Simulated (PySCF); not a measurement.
PySCF input for C5H5F, SMILES C(=C)C=C=CF, PBE/def2-TZVP. Geometry: B3LYP-D3(BJ)/def2-SVP. The structure was generated by enumeration, and PubChem lists no compound with its InChIKey, so it may never have been made. Other conformers were not sampled.

```python
import numpy as np
from pyscf import gto, scf, dft, lo
from pyscf.data import radii
from pyscf.prop.polarizability import rks as pol

mol = gto.M(
    atom='''
    C    -1.44450494   -2.18086189    1.53690287
    C    -0.75733051   -1.50138758    0.60560737
    C    -0.18277751   -0.17690059    0.83707340
    C     0.49917013    0.51575577   -0.05576114
    C     1.21180828    1.18034440   -0.92834019
    F     0.68434778    2.05504659   -1.80653488
    H    -1.61155548   -1.76598475    2.53593877
    H    -1.86146159   -3.16932581    1.33107477
    H    -0.60182225   -1.93308047   -0.38851652
    H    -0.34211045    0.25814400    1.83448669
    H     2.29962721    1.09312695   -1.02706384
    ''',
    basis='def2-TZVP',
    charge=0,
    spin=0,
    max_memory=1600,
    verbose=4,
)
mf = dft.RKS(mol, xc='pbe').density_fit(auxbasis='def2-universal-jkfit')
mf.grids.level = 3
mf.conv_tol = 1e-10
mf.max_cycle = 100
mf.kernel()
mf.analyze()

# [left out here: the lines that compute and print the populations, bond orders and multipoles]
```

It prints:

```
PySCF version 2.14.0

[INPUT] verbose = 4
[INPUT] num. atoms = 11
[INPUT] num. electrons = 44
[INPUT] charge = 0
[INPUT] spin (= nelec alpha-beta = 2S) = 0
[INPUT] symmetry False subgroup None
[INPUT] Mole.unit = angstrom
[INPUT] Symbol           X                Y                Z      unit          X                Y                Z       unit  Magmom
[INPUT]  1 C     -1.444504940000  -2.180861890000   1.536902870000 AA   -2.729718722181  -4.121231687601   2.904325504358 Bohr   0.0
[INPUT]  2 C     -0.757330510000  -1.501387580000   0.605607370000 AA   -1.431147249677  -2.837211333024   1.144432068318 Bohr   0.0
[INPUT]  3 C     -0.182777510000  -0.176900590000   0.837073400000 AA   -0.345399435630  -0.334293666374   1.581839472158 Bohr   0.0
[INPUT]  4 C      0.499170130000   0.515755770000  -0.055761140000 AA    0.943294835264   0.974637152464  -0.105373282994 Bohr   0.0
[INPUT]  5 C      1.211808280000   1.180344400000  -0.928340190000 AA    2.289985764680   2.230527648664  -1.754308709527 Bohr   0.0
[INPUT]  6 F      0.684347780000   2.055046590000  -1.806534880000 AA    1.293229878154   3.883475228321  -3.413856157674 Bohr   0.0
[INPUT]  7 H     -1.611555480000  -1.765984750000   2.535938770000 AA   -3.045398491742  -3.337227517658   4.792229743966 Bohr   0.0
[INPUT]  8 H     -1.861461590000  -3.169325810000   1.331074770000 AA   -3.517652596497  -5.989157780415   2.515366766618 Bohr   0.0
[INPUT]  9 H     -0.601822250000  -1.933080470000  -0.388516520000 AA   -1.137279228170  -3.652992665046  -0.734189817669 Bohr   0.0
[INPUT] 10 H     -0.342110450000   0.258144000000   1.834486690000 AA   -0.646495054852   0.487821460700   3.466677423260 Bohr   0.0
[INPUT] 11 H      2.299627210000   1.093126950000  -1.027063840000 AA    4.345665615498   2.065710554881  -1.940869370044 Bohr   0.0

nuclear repulsion = 189.496150546182
number of shells = 86
number of NR pGTOs = 316
number of NR cGTOs = 216
basis = def2-TZVP
ecp = {}


[settings echo left out]
init E= -293.588970906738
  HOMO = -0.286629763465814  LUMO = -0.143027042780332  gap/eV = 3.90763
cycle= 1 E= -292.983292530601  delta_E= 0.606  |g|= 0.572  |ddm|= 2.87
  HOMO = -0.152680773870696  LUMO = -0.0226173997762054  gap/eV = 3.53920
cycle= 2 E= -292.876490431738  delta_E= 0.107  |g|= 0.918  |ddm|=  2.3
  HOMO = -0.214691116991955  LUMO = -0.0816717906928091  gap/eV = 3.61964
cycle= 3 E= -293.045580384  delta_E= -0.169  |g|= 0.185  |ddm|= 1.66
  HOMO = -0.228433964486431  LUMO = -0.0873244363070746  gap/eV = 3.83979
cycle= 4 E= -293.053294733844  delta_E= -0.00771  |g|= 0.0787  |ddm|= 0.213
  HOMO = -0.229483719819391  LUMO = -0.0879045112291692  gap/eV = 3.85257
cycle= 5 E= -293.054647319465  delta_E= -0.00135  |g|= 0.0363  |ddm|= 0.118
  HOMO = -0.227169138242085  LUMO = -0.0857994773049704  gap/eV = 3.84686
cycle= 6 E= -293.054944449868  delta_E= -0.000297  |g|= 0.00534  |ddm|= 0.0382
  HOMO = -0.22750472181721  LUMO = -0.086062686717959  gap/eV = 3.84883
cycle= 7 E= -293.05495108955  delta_E= -6.64e-06  |g|= 0.00181  |ddm|= 0.00606
  HOMO = -0.227499308861241  LUMO = -0.0860839588367277  gap/eV = 3.84811
cycle= 8 E= -293.054951855938  delta_E= -7.66e-07  |g|= 0.000325  |ddm|= 0.00197
  HOMO = -0.227490742913312  LUMO = -0.0860717172867034  gap/eV = 3.84821
cycle= 9 E= -293.054951872255  delta_E= -1.63e-08  |g|= 0.000199  |ddm|= 0.000495
  HOMO = -0.227497704931341  LUMO = -0.0860773097054057  gap/eV = 3.84824
cycle= 10 E= -293.054951880315  delta_E= -8.06e-09  |g|= 8.19e-05  |ddm|= 0.000191
  HOMO = -0.227497238692954  LUMO = -0.0860771386539838  gap/eV = 3.84824
cycle= 11 E= -293.054951881743  delta_E= -1.43e-09  |g|= 3.18e-05  |ddm|= 0.000111
  HOMO = -0.227496359175562  LUMO = -0.0860766263399739  gap/eV = 3.84823
cycle= 12 E= -293.054951881984  delta_E= -2.42e-10  |g|= 1.4e-05  |ddm|= 3.5e-05
  HOMO = -0.227495848629515  LUMO = -0.0860760112129952  gap/eV = 3.84823
cycle= 13 E= -293.054951882036  delta_E= -5.13e-11  |g|= 4.2e-06  |ddm|= 2.34e-05
  HOMO = -0.227496341735091  LUMO = -0.0860765716743934  gap/eV = 3.84823
Extra cycle  E= -293.054951882015  delta_E= 2.12e-11  |g|= 9.29e-06  |ddm|= 1.75e-05
converged SCF energy = -293.054951882015
**** SCF Summaries ****
Total Energy =                        -293.054951882014507
Nuclear Repulsion Energy =             189.496150546182037
One-electron Energy =                 -773.890634261694800
Two-electron Energy =                  291.339531833498256
Two-electron Coulomb Energy =          330.344360186635697
DFT Exchange-Correlation Energy =      -39.004828353137462
HOMO-LUMO gap [eV] =                     3.848227953981279
**** MO energy ****
MO #1   energy= -24.2675791138458  occ= 2
MO #2   energy= -9.9696127154146   occ= 2
MO #3   energy= -9.91953513541457  occ= 2
MO #4   energy= -9.90706489792754  occ= 2
MO #5   energy= -9.9019960843663   occ= 2
MO #6   energy= -9.89598087159868  occ= 2
MO #7   energy= -1.12334815857246  occ= 2
MO #8   energy= -0.751545894776019 occ= 2
[...]
pop of  1 C 4dx2-y2       0.00008
pop of  1 C 4f-3          0.00023
pop of  1 C 4f-2          0.00055
pop of  1 C 4f-1          0.00061
pop of  1 C 4f+0          0.00029
pop of  1 C 4f+1          0.00031
pop of  1 C 4f+2          0.00012
pop of  1 C 4f+3          0.00042
pop of  2 C 1s            1.99985
pop of  2 C 2s            0.97409
pop of  2 C 3s            0.00422
pop of  2 C 4s            0.00083
pop of  2 C 5s            0.00012
pop of  2 C 2px           0.99964
pop of  2 C 2py           1.02366
pop of  2 C 2pz           1.08472
pop of  2 C 3px           0.00190
pop of  2 C 3py           0.00396
pop of  2 C 3pz           0.00396
pop of  2 C 4px           0.00065
pop of  2 C 4py           0.00091
pop of  2 C 4pz           0.00119
pop of  2 C 3dxy          0.00120
pop of  2 C 3dyz          0.00117
pop of  2 C 3dz^2         0.00087
pop of  2 C 3dxz          0.00117
pop of  2 C 3dx2-y2       0.00116
pop of  2 C 4dxy          0.00013
pop of  2 C 4dyz          0.00041
pop of  2 C 4dz^2         0.00020
pop of  2 C 4dxz          0.00009
pop of  2 C 4dx2-y2       0.00007
pop of  2 C 4f-3          0.00024
pop of  2 C 4f-2          0.00052
pop of  2 C 4f-1          0.00057
pop of  2 C 4f+0          0.00032
pop of  2 C 4f+1          0.00033
pop of  2 C 4f+2          0.00014
pop of  2 C 4f+3          0.00049
pop of  3 C 1s            1.99984
pop of  3 C 2s            0.95297
pop of  3 C 3s            0.00626
pop of  3 C 4s            0.00074
pop of  3 C 5s            0.00020
pop of  3 C 2px           1.00313
pop of  3 C 2py           1.03190
pop of  3 C 2pz           1.03936
pop of  3 C 3px           0.00406
pop of  3 C 3py           0.00472
pop of  3 C 3pz           0.00520
pop of  3 C 4px           0.00041
pop of  3 C 4py           0.00055
pop of  3 C 4pz           0.00070
pop of  3 C 3dxy          0.00100
pop of  3 C 3dyz          0.00122
pop of  3 C 3dz^2         0.00036
pop of  3 C 3dxz          0.00132
pop of  3 C 3dx2-y2       0.00015
pop of  3 C 4dxy          0.00013
pop of  3 C 4dyz          0.00016
pop of  3 C 4dz^2         0.00033
pop of  3 C 4dxz          0.00017
pop of  3 C 4dx2-y2       0.00025
pop of  3 C 4f-3          0.00032
pop of  3 C 4f-2          0.00169
pop of  3 C 4f-1          0.00069
pop of  3 C 4f+0          0.00041
pop of  3 C 4f+1          0.00079
pop of  3 C 4f+2          0.00041
pop of  3 C 4f+3          0.00034
pop of  4 C 1s            1.99985
pop of  4 C 2s            0.94307
pop of  4 C 3s            0.00725
pop of  4 C 4s            0.00082
pop of  4 C 5s            0.00015
pop of  4 C 2px           1.04846
pop of  4 C 2py           0.92766
pop of  4 C 2pz           0.92780
pop of  4 C 3px           0.00782
pop of  4 C 3py           0.00644
pop of  4 C 3pz           0.00757
pop of  4 C 4px           0.00087
pop of  4 C 4py           0.00060
pop of  4 C 4pz           0.00083
pop of  4 C 3dxy          0.00191
pop of  4 C 3dyz          0.00190
pop of  4 C 3dz^2         0.00316
pop of  4 C 3dxz          0.00243
pop of  4 C 3dx2-y2       0.00242
pop of  4 C 4dxy          0.00009
pop of  4 C 4dyz          0.00020
pop of  4 C 4dz^2         0.00011
pop of  4 C 4dxz          0.00012
pop of  4 C 4dx2-y2       0.00026
pop of  4 C 4f-3          0.00013
pop of  4 C 4f-2          0.00077
pop of  4 C 4f-1          0.00061
pop of  4 C 4f+0          0.00023
pop of  4 C 4f+1          0.00036
pop of  4 C 4f+2          0.00046
pop of  4 C 4f+3          0.00050
pop of  5 F 1s            1.99995
pop of  5 F 2s            1.83443
pop of  5 F 3s            0.00443
pop of  5 F 4s            0.00064
pop of  5 F 5s            0.00003
pop of  5 F 2px           1.89482
pop of  5 F 2py           1.74503
pop of  5 F 2pz           1.74801
pop of  5 F 3px           0.00371
pop of  5 F 3py           0.00167
pop of  5 F 3pz           0.00188
pop of  5 F 4px           0.00008
pop of  5 F 4py           0.00013
pop of  5 F 4pz           0.00012
pop of  5 F 3dxy          0.00115
pop of  5 F 3dyz          0.00241
pop of  5 F 3dz^2         0.00104
pop of  5 F 3dxz          0.00117
pop of  5 F 3dx2-y2       0.00089
pop of  5 F 4dxy          0.00013
pop of  5 F 4dyz          0.00029
pop of  5 F 4dz^2         0.00008
pop of  5 F 4dxz          0.00013
pop of  5 F 4dx2-y2       0.00008
pop of  5 F 4f-3          0.00002
pop of  5 F 4f-2          0.00010
pop of  5 F 4f-1          0.00007
pop of  5 F 4f+0          0.00004
pop of  5 F 4f+1          0.00003
pop of  5 F 4f+2          0.00006
pop of  5 F 4f+3          0.00004
pop of  6 H 1s            0.86974
pop of  6 H 2s            0.00470
pop of  6 H 3s            0.00260
pop of  6 H 2px           0.00021
pop of  6 H 2py           0.00015
pop of  6 H 2pz           0.00063
pop of  7 H 1s            0.86015
pop of  7 H 2s            0.00496
pop of  7 H 3s            0.00269
pop of  7 H 2px           0.00029
pop of  7 H 2py           0.00061
pop of  7 H 2pz           0.00008
pop of  8 H 1s            0.86432
pop of  8 H 2s            0.00515
pop of  8 H 3s            0.00281
pop of  8 H 2px           0.00014
pop of  8 H 2py           0.00021
pop of  8 H 2pz           0.00058
pop of  9 H 1s            0.85476
pop of  9 H 2s            0.00515
pop of  9 H 3s            0.00291
pop of  9 H 2px           0.00017
pop of  9 H 2py           0.00028
pop of  9 H 2pz           0.00056
pop of  10 H 1s           0.85378
pop of  10 H 2s           0.00638
pop of  10 H 3s           0.00329
pop of  10 H 2px          0.00087
pop of  10 H 2py          0.00033
pop of  10 H 2pz          0.00035
 [note: PySCF takes these on meta-Lowdin orbitals]
 ** Mulliken atomic charges  **
charge of    0C =     -0.25092
charge of    1C =     -0.09411
charge of    2C =     -0.10881
charge of    3C =     -0.05978
charge of    4C =      0.10513
charge of    5F =     -0.24267
charge of    6H =      0.12197
charge of    7H =      0.13122
charge of    8H =      0.12679
charge of    9H =      0.13617
charge of   10H =      0.13501
Dipole moment(X, Y, Z, Debye):  0.21229, -1.28935,  1.15126
Mulliken charges [-0.253  -0.0461 -0.1302 -0.0099  0.0049 -0.1545  0.1156  0.1265  0.1102
  0.1192  0.1173] spin [0. 0. 0. 0. 0. 0. 0. 0. 0. 0. 0.]
lowdin charges [-0.1869 -0.1801 -0.1374 -0.0721 -0.3019  0.1778  0.1259  0.1272  0.1504
  0.1622  0.1349] spin [0. 0. 0. 0. 0. 0. 0. 0. 0. 0. 0.]
meta_lowdin charges [-0.2509 -0.0941 -0.1088 -0.0598  0.1051 -0.2427  0.122   0.1312  0.1268
  0.1362  0.135 ] spin [0. 0. 0. 0. 0. 0. 0. 0. 0. 0. 0.]
IAO charges [-0.305  -0.1292 -0.1436 -0.055   0.0889 -0.2541  0.1504  0.1608  0.1577
  0.1659  0.1635] spin [0. 0. 0. 0. 0. 0. 0. 0. 0. 0. 0.]
bond order C1-C2: Mayer 1.836, Wiberg (Lowdin) 2.091
bond order C1-C3: Mayer 0.041, Wiberg (Lowdin) 0.256
bond order C2-C3: Mayer 1.092, Wiberg (Lowdin) 1.302
bond order C1-C4: Mayer 0.119, Wiberg (Lowdin) 0.098
bond order C2-C4: Mayer 0.009, Wiberg (Lowdin) 0.249
bond order C3-C4: Mayer 1.839, Wiberg (Lowdin) 1.944
bond order C3-C5: Mayer 0.059, Wiberg (Lowdin) 0.330
bond order C4-C5: Mayer 1.826, Wiberg (Lowdin) 2.080
bond order C4-F6: Mayer -0.038, Wiberg (Lowdin) 0.185
bond order C5-F6: Mayer 1.137, Wiberg (Lowdin) 1.751
bond order C1-H7: Mayer 0.946, Wiberg (Lowdin) 0.887
bond order C2-H7: Mayer 0.008, Wiberg (Lowdin) 0.113
bond order C1-H8: Mayer 0.951, Wiberg (Lowdin) 0.892
bond order C2-H8: Mayer 0.011, Wiberg (Lowdin) 0.118
bond order C1-H9: Mayer 0.001, Wiberg (Lowdin) 0.109
bond order C2-H9: Mayer 0.946, Wiberg (Lowdin) 0.819
bond order C3-H10: Mayer 0.929, Wiberg (Lowdin) 0.792
bond order C4-H10: Mayer -0.001, Wiberg (Lowdin) 0.119
bond order C4-H11: Mayer -0.056, Wiberg (Lowdin) 0.123
bond order C5-H11: Mayer 0.991, Wiberg (Lowdin) 0.855
dipole / D [ 0.2123 -1.2893  1.1513] traceless quadrupole (Buckingham) / D A [[ 1.7779  3.4921 -3.3644]
 [ 3.4921 -1.8597  2.7056]
 [-3.3644  2.7056  0.0819]]
ESP charges [-0.5108  0.026  -0.1323 -0.0584 -0.0925 -0.0923  0.2073  0.2034  0.1302
  0.1588  0.1608]
Isotropic polarizability 70.9861300993
Polarizability anisotropy 14.495985096
 [note: PySCF takes this from the diagonal elements only, so it depends on the axes. The off-diagonal elements are large here (xy 29.0, xz -24.6, yz -27.3 bohr^3), and the true anisotropy is much larger]
```

Self-consistency was reached.
